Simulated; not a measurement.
Results of a calculation; reference values are marked as such.
Lu IV, 68 electrons, occupied as [Kr] 4d10 4f14 5s2 5p5 6p1 (not the ground configuration).

Code: a radial shooting solver on a logarithmic mesh with Libxc functionals. Model: Dirac Kohn-Sham, PBE, spin-unpolarised, spherical densities, point nucleus; open shells are shared between the two j in proportion to 2j + 1.

Energy parts (eV):
total: -396689.23
kinetic: 442299.72
electron-nucleus: -984322.11
Hartree: 153526.15
exchange-correlation: -8193.00

Orbitals (lengths in bohr, moments of r in powers of bohr; r(max) is where P^2 peaks):
orbital      occ.  eigenvalue (eV)      <r>   r(max)       <r^4>  small-component weight
1s1/2           2        -63199.56  0.01932  0.01213   7.069e-07                7.12e-02
2s1/2           2        -10779.77  0.08123  0.06948   0.0001075                1.60e-02
2p1/2           2        -10289.40  0.06740  0.05192  0.00006532                1.61e-02
2p3/2           4        -9171.732  0.07502  0.05845  0.00009203                1.46e-02
3s1/2           2        -2469.014   0.2121   0.1959    0.004022                5.22e-03
3p1/2           2        -2252.348   0.2020   0.1838    0.003580                5.16e-03
3p3/2           4        -2013.933   0.2162   0.1973    0.004617                4.75e-03
3d3/2           4        -1646.701   0.1898   0.1552    0.003187                4.63e-03
3d5/2           6        -1594.650   0.1942   0.1589    0.003445                4.52e-03
4s1/2           2        -518.8906   0.4780   0.4466     0.09715                1.69e-03
4p1/2           2        -430.7130   0.4852   0.4475      0.1079                1.60e-03
4p3/2           4        -376.5374   0.5179   0.4763      0.1398                1.45e-03
4d3/2           4        -231.7110   0.5412   0.4760      0.1891                1.26e-03
4d5/2           6        -221.8278   0.5528   0.4852      0.2057                1.21e-03
5s1/2           2         -94.6649    1.155    1.040       3.303                3.56e-04
5p1/2     1.66667         -69.7053    1.278    1.124       5.173                2.90e-04
5p3/2     3.33333         -62.2981    1.373    1.207       6.897                2.53e-04
4f5/2           6         -44.5574   0.6999   0.4663       1.050                7.85e-04
4f7/2           8         -43.0155   0.7127   0.4717       1.145                7.65e-04
6p1/2    0.333333         -21.7481    3.198    2.953       184.2                5.65e-05
6p3/2    0.666667         -20.5359    3.369    3.133       224.9                5.21e-05

The highest occupied level is 6p3/2 at -20.536 eV. Summed over all electrons, <r^2> = 41.14 bohr^2, which gives a Langevin (diamagnetic) susceptibility term of -32.6 x 10^-6 cm^3/mol.

The calculation behind this took 0.19 s of wall time on one thread (processor not recorded).
